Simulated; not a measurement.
Values are calculated unless marked as measured or tabulated.
The thallium ion Tl4+, 77 electrons, occupied as [Xe] 4f14 5d9.

Level of theory: scalar-relativistic Kohn-Sham, PBE, spin-unpolarised, spherical densities, point nucleus (a radial shooting solver on a logarithmic mesh with Libxc functionals).

Energy parts (hartree):
| part | energy |
|---|---|
| total | -20241.9814 |
| kinetic | 22807.9898 |
| electron-nucleus | -50360.1009 |
| Hartree | 7687.0208 |
| exchange-correlation | -376.8911 |

Orbitals (lengths in bohr, moments of r in powers of bohr; r(max) is where P^2 peaks):
| orbital | occ. | eigenvalue (hartree) | r(max) |
|---|---|---|---|
| 1s | 2 | -3148.889 | 0.01003 |
| 2s | 2 | -562.0539 | 0.05812 |
| 2p | 6 | -483.5536 | 0.04833 |
| 3s | 2 | -135.4600 | 0.1639 |
| 3p | 6 | -112.8720 | 0.1638 |
| 3d | 10 | -89.50030 | 0.1334 |
| 4s | 2 | -31.56061 | 0.3688 |
| 4p | 6 | -24.15789 | 0.3890 |
| 4d | 10 | -15.48906 | 0.3954 |
| 5s | 2 | -6.50381 | 0.8072 |
| 4f | 14 | -5.89629 | 0.3579 |
| 5p | 6 | -4.47365 | 0.9029 |
| 5d | 9 | -2.18482 | 1.098 |

The highest occupied level is 5d at -59.452 eV. For comparison, the ionisation energy in NIST's Atomic Spectra Database is 62.6 eV (measured). In exact Kohn-Sham theory the highest level is minus the ionisation energy, but local and semilocal functionals leave it too shallow, through self-interaction and a potential that decays too fast; potentials with the right tail come closer.

Beside tabulated values, note that spin-unpolarised runs miss the spin-polarisation part of the exchange energy of open shells, and scalar-relativistic runs lack spin-orbit coupling.

Run time: the run behind this needed 0.12 s on one thread (processor not recorded).
